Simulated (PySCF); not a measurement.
C₅H₁₀O. Atoms are numbered in the order given.

```xyz
16

C      2.6440    -0.0828    -0.3040
C      1.2226    -0.5187    -0.5768
O      0.3964    -0.0271     0.4622
C     -0.9393    -0.3685     0.2984
C     -1.9336     0.5591     0.9056
C     -1.7988     0.4824    -0.5992
H      3.3214    -0.4506    -1.0893
H      2.9863    -0.4737     0.6663
H      2.7090     1.0156    -0.2712
H      0.8703    -0.1346    -1.5571
H      1.1540    -1.6266    -0.6248
H     -1.1431    -1.4517     0.3279
H     -2.8231     0.1365     1.3811
H     -1.5176     1.4427     1.3980
H     -1.3017     1.3225    -1.0940
H     -2.5964     0.0077    -1.1789
```
Charge 0, spin multiplicity 1.

Geometry optimised at r2SCAN-D4/def2-SVP. The values are those of a single conformer.

These are PBE/def2-TZVP (PySCF) values and carry that method's errors.

ESP charges are fitted to the potential on shells at 1.4 to 2.0 van der Waals radii. Atomic charges (e):

| atom | IAO | Mulliken | Löwdin | meta-Löwdin | ESP fit |
|---|---|---|---|---|---|
| C1 | -0.43 | -0.32 | -0.32 | -0.35 | -0.49 |
| C2 | -0.05 | -0.05 | -0.36 | 0.01 | 0.43 |
| O3 | -0.37 | -0.23 | 0.22 | -0.36 | -0.29 |
| C4 | 0.06 | 0.02 | -0.34 | 0.09 | -0.04 |
| C5 | -0.30 | -0.21 | -0.23 | -0.25 | -0.30 |
| C6 | -0.33 | -0.23 | -0.24 | -0.27 | -0.45 |
| H7 | 0.15 | 0.11 | 0.13 | 0.12 | 0.11 |
| H8 | 0.15 | 0.12 | 0.12 | 0.12 | 0.12 |
| H9 | 0.15 | 0.11 | 0.12 | 0.12 | 0.13 |
| H10 | 0.12 | 0.09 | 0.12 | 0.09 | -0.04 |
| H11 | 0.11 | 0.08 | 0.12 | 0.09 | -0.04 |
| H12 | 0.12 | 0.08 | 0.13 | 0.10 | 0.14 |
| H13 | 0.15 | 0.11 | 0.13 | 0.12 | 0.16 |
| H14 | 0.16 | 0.11 | 0.14 | 0.13 | 0.17 |
| H15 | 0.15 | 0.11 | 0.14 | 0.13 | 0.21 |
| H16 | 0.15 | 0.11 | 0.13 | 0.12 | 0.18 |

Computed Mayer and Wiberg (Löwdin basis) orders of the bonds:
| bond | Mayer | Wiberg |
|---|---|---|
| C1–C2 | 1.03 | 1.34 |
| C2–O3 | 0.99 | 1.45 |
| O3–C4 | 1.11 | 1.50 |
| C4–C5 | 0.96 | 1.27 |
| C4–C6 | 0.96 | 1.24 |
| C5–C6 | 1.01 | 1.28 |
| C1–H7 | 0.96 | 0.90 |
| C1–H8 | 0.96 | 0.90 |
| C1–H9 | 0.97 | 0.90 |
| C2–H10 | 0.94 | 0.87 |
| C2–H11 | 0.94 | 0.87 |
| C4–H12 | 0.95 | 0.83 |
| C5–H13 | 0.94 | 0.87 |
| C5–H14 | 0.95 | 0.86 |
| C6–H15 | 0.95 | 0.87 |
| C6–H16 | 0.94 | 0.88 |
